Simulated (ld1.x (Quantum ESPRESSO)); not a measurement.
Pseudopotential generation for Ce (Z = 58): PAW, PBEsol, scalar-relativistic.

```json
{"Element": "Ce (Z = 58)", "Generator": "ld1.x (Quantum ESPRESSO) 7.5", "Type": "PAW", "Functional": "PBEsol", "Relativity": "scalar-relativistic", "Frozen core": "[Kr]", "Valence charge": "22", "Reference configuration": "4d10 4f1 5s2 5p6 5d1 6s1.75 6p0 (charge +0.25)", "Partial waves": "5s (bound): rcut 2.05, rcutus 2.35 bohr; 6s (bound): rcut 2.05, rcutus 2.35 bohr; 5p (bound): rcut 2.35, rcutus 2.60 bohr; 6p (bound, empty): rcut 2.35, rcutus 2.60 bohr; 4d (bound): rcut 1.00, rcutus 1.30 bohr; 5d (bound): rcut 1.00, rcutus 1.30 bohr; 4f (bound): rcut 1.05, rcutus 1.40 bohr; 4f channel at 1.85 Ry: rcut 1.05, rcutus 1.40 bohr", "Local potential": "all-electron potential smoothed inside 1.05 bohr (lloc = -1)", "Core correction": "Bessel-smoothed model core, default radius (core density twice the valence density)", "Augmentation charge": "PSQ, inside the norm-conserving radii"}
```

All-electron outer shells of the reference configuration (PBEsol, scalar-relativistic, ld1.x):

```csv
shell,level (eV),outermost node (bohr),outermost maximum (bohr)
4s,-281.98,0.33,0.59
4p,-212.19,0.33,0.62
4d,-111.78,0.31,0.66
5s,-41.99,0.75,1.37
5p,-24.60,0.81,1.55
4f,-6.80,–,0.71
6s,-4.91,1.81,3.68
5d,-4.37,0.92,2.15
6p,-2.31,2.15,4.72
```

Question: Does the generator finish with these settings?

Answer: Yes, a potential is produced and its reference levels are reproduced.

Question: Is the overlap operator S = 1 + Σ q|β⟩⟨β| positive definite (Bessel basis up to 400 Ry)?

Answer: No: its lowest eigenvalue is -0.320, in the p channel, so the generalised eigenproblem breaks down once the basis is large enough.

Question: Tests: 4d10 4f1 5s2 5p6 5d1 6s2 6p0; 4d10 4f1 5s2 5p6 5d1 6s1 6p0; 4d10 4f1 5s2 5p6 5d1 6s0 6p0; 4d10 4f1 5s2 5p6 5d2 6s1 6p0; 4d10 4f1 5s2 5p6 5d1 6s0 6p2; 4d10 4f1 5s2 5p5 5d1 6s2 6p0; 4d10 4f1 5s1 5p6 5d1 6s2 6p0. Which has the largest error in its energy relative to the reference configuration, and how large is it?

Answer: 4d10 4f1 5s1 5p6 5d1 6s2 6p0, with -52 meV (all-electron minus pseudo) on +44.69 eV.

The ghost test of this file was not conclusive. Its overlap operator is not positive definite in a basis up to 400 Ry (lowest eigenvalue s -0.02, p -0.32), so the file is unfit for use: the generalised eigenproblem breaks down once the basis is large enough, and its test numbers describe a broken file.

Run time: the calculation behind this needed 3.3 s of wall time on one thread (processor not recorded).
